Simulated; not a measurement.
Consider the redistribution: `C=[N][AlH][SiH3]` + `C[CH2][SnH]([F])[Cl]` → `[F][SnH]([SiH3])[Cl]` + `C=[N][AlH][CH2]C`.

Program: an electronic-structure code. Geometries: PBE0-D4/def2-TZVP. ΔE: electronic, gas phase. CBS: MP2 limit from def2 TZ/QZ plus the TZ coupled-cluster correction, frozen cores. def2 core potentials past Kr. For Sn outer-core shells are correlated without core-valence functions, which leaves a few kJ/mol of doubt a bond. Each species was taken in one conformer, which may not be the lowest.

| level | ΔE (kcal/mol) |
| --- | --- |
| CCSD/def2-TZVPP | -2.6 |
| MP2/def2-QZVPP | -3.5 |

Question: What does CCSD(T)/CBS give? (Best estimate.)

Answer: Computed: -2.9 kcal/mol. The listed levels differ from it by 0.3, -0.6 kcal/mol.

Largest T1 diagnostic among the species: 0.015.

In def2-TZVPP, CCSD(T) changes the Hartree–Fock value by +3.0 kcal/mol (the triples alone add +0.5 kcal/mol) and MP2 changes it by +2.1 kcal/mol.

CCSD(T)/CBS has its own doubt, a few kJ/mol and more with outer-core shells, so smaller differences from it don't rank the levels.

Wall-clock times of runs on species here: PBE0-D4/def2-TZVP vibrational analysis (3 runs), 60 s to 3.2 min each. They ran on 2 to 4 threads of Arm Neoverse V1 or Intel Xeon 6975P-C (where recorded). Some shared hosts; development build.
